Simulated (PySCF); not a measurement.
Choosing a molecule for a target property.

Species are written as SMILES; each is one conformer at its optimised geometry, gas phase, non-relativistic unless stated; the electronic structure was computed with PySCF and density fitting.

The conformers computed, where there is a choice (atom-mapped SMILES and torsion angles):
- `[CH:1]#[C:2]/[C:3]=[C:4](\[C:5]#[CH:6])[C:7](=[CH2:8])[CH3:9]`: C3–C4–C7–C8 180°
- `[CH2:1]=[C:2][C@@H:3]1[CH2:4][N:5]1[CH:6]([CH3:7])[CH3:8]`: C1–C2–C3–C4 -53°, C4–N5–C6–C7 89°
- `[CH2:1][C@@H:2]([CH3:3])[O:4][CH3:5]`: C1–C2–O4–C5 70°
- `[SiH3:1]/[CH:2]=[C:3](\[Cl:4])[SiH:5][Cl:6]`: C2–C3–Si5–Cl6 164°
- `[OH:1][CH:2]/[C:3]([Cl:4])=[CH:5]\[SiH3:6]`: O1–C2–C3–Cl4 0°, H–O1–C2–C3 0°

**Question.** Wanted: smallest rotational constant below 1.1 GHz (GFN2-xTB) and isotropic g value below 2.0025 (unrestricted B3LYP/pcH-1, mean-field spin–orbit), at GFN2-xTB geometries. Which candidate meets both?
A. `[CH2][C@H](OC)C` [radical]
B. `C=[C][C@@H]1CN1C(C)C` [radical]
C. `O[CH]/C(Cl)=C\[SiH3]` [radical]
D. `CC(/C(=[C]/C#C)C#C)=C` [radical]
E. `[SiH3]/C=C(\Cl)[SiH]Cl` [radical]

**Answer.** D. Computed values:
```csv
species,smallest rotational constant,isotropic g value
[SiH3]/C=C(\Cl)[SiH]Cl [radical],0.606 GHz,2.00428
CC(/C(=[C]/C#C)C#C)=C [radical],0.802 GHz,2.00221
O[CH]/C(Cl)=C\[SiH3] [radical],0.966 GHz,2.00281
C=[C][C@@H]1CN1C(C)C [radical],1.206 GHz,2.00233
[CH2][C@H](OC)C [radical],2.925 GHz,2.00260
```

Timing: 5 timed runs behind this (inputs of 11 to 20 atoms) took 25 s to 1.7 min of wall time each (median 80 s), on one thread of various AMD EPYC and Arm Neoverse processors. The hosts were shared with other jobs.
